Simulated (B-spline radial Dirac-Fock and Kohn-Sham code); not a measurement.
**How the binding energies of Th²¹⁺ add up**

System: the Th²¹⁺ ion, [Xe] 4f14 5d1; nuclear rms radius 5.7848 fm (A = 232).

Input file task.json (cfg lists n, l and occupation; rrms is the nuclear radius in fm):

```json
{"items": [{
  "Z": 90,
  "q": 21,
  "cfg": [[1, 0, 2], [2, 0, 2], [2, 1, 6], [3, 0, 2], [3, 1, 6], [3, 2, 10], [4, 0, 2], [4, 1, 6], [4, 2, 10], [4, 3, 14], [5, 0, 2], [5, 1, 6], [5, 2, 1]],
  "A": 232,
  "rrms": 5.7848,
  "do": ["binding"]
}]}
```

Run with: `python xray_run.py task.json out`

Method: multi-electron Dirac-Fock with separately optimised hole states, Breit and Lamb-shift corrections added in first order. Computed with a radial finite-basis atomic code. Correlation and solid-state effects are left out. Energies are counted from the vacuum level.

All terms are in eV, carry their sign (relaxation lowers the binding energy) and add up to the binding energy; ⟨r⟩ is the mean radius of the orbital in the initial state.

```tsv
subshell	−ε (Koopmans)	relaxation	Gaunt	retardation	self-energy	vacuum polarisation	binding energy	⟨r⟩ (bohr)
K (1s)	110909.9	-91.16	-492.28	47.44	-312.35	75.53	110137.1	0.014
L1 (2s)	21113.2	-50.41	-59.19	4.55	-50.29	11.67	20969.5	0.058
L2 (2p1/2)	20334.3	-55.98	-99.88	9.71	-3.85	1.24	20185.5	0.048
L3 (2p3/2)	16896.4	-50.42	-64.08	15.02	-4.54	-0.36	16792.0	0.057
M1 (3s)	5717.2	-24.49	-11.72	0.90	-11.82	2.72	5672.8	0.152
M2 (3p1/2)	5365.0	-25.96	-19.82	1.61	-1.20	0.32	5319.9	0.143
M3 (3p3/2)	4567.9	-22.99	-12.31	3.04	-1.19	-0.11	4534.4	0.161
M4 (3d3/2)	4009.3	-26.45	-8.96	0.89	0.77	-0.12	3975.4	0.139
M5 (3d5/2)	3847.0	-25.45	-6.32	0.96	0.35	-0.12	3816.4	0.144
N1 (4s)	1816.6	-7.10	-2.82	0.23	-3.13	0.72	1804.5	0.330
N2 (4p1/2)	1657.4	-7.23	-4.75	0.39	-0.26	0.08	1645.6	0.329
N3 (4p3/2)	1448.0	-5.87	-2.73	0.75	-0.26	-0.04	1439.8	0.363
N4 (4d3/2)	1191.6	-6.17	-1.61	0.15	0.23	-0.04	1184.1	0.361
N5 (4d5/2)	1152.3	-5.76	-0.98	0.17	0.13	-0.04	1145.8	0.371
N6 (4f5/2)	817.3	-6.43	-0.09	-0.05	0.20	-0.03	810.8	0.360
N7 (4f7/2)	807.3	-6.21	0.19	-0.05	0.16	-0.03	801.3	0.365
O1 (5s)	729.6	-0.86	-0.78	0.07	-0.85	0.20	727.4	0.670
O2 (5p1/2)	660.3	-0.86	-1.22	0.10	-0.06	0.02	658.3	0.690
O3 (5p3/2)	604.4	-0.66	-0.71	0.21	-0.06	-0.01	603.2	0.748
O4,5 (5d)	502.8	-0.50	-0.28	0.05	0.05	-0.01	502.1	0.815
```

For the deepest level, K (1s), the Breit terms make up -0.404 % of the binding energy, QED -0.215 % and orbital relaxation -0.083 %.

Spin-orbit splittings: 2p 3393.5 eV, 3p 785.6 eV, 3d 159.1 eV, 4p 205.8 eV, 4d 38.31 eV, 4f 9.52 eV, 5p 55.15 eV.

Going to the tabulated ground configuration of the next ion removes an electron from O4,5 (5d), computed at 502.1 eV. NIST lists 508 ± 4 eV as the ionisation energy of this species (theoretical), +5.91 eV from the computed value. Where a p, d or f shell is open in either ion the computed value averages over both j values and all terms, while the table refers to the lowest levels; that difference holds spin-orbit splitting (largest in heavy or highly charged ions), term energies where several electrons share open shells, and correlation, and it can reach 10 % or more.
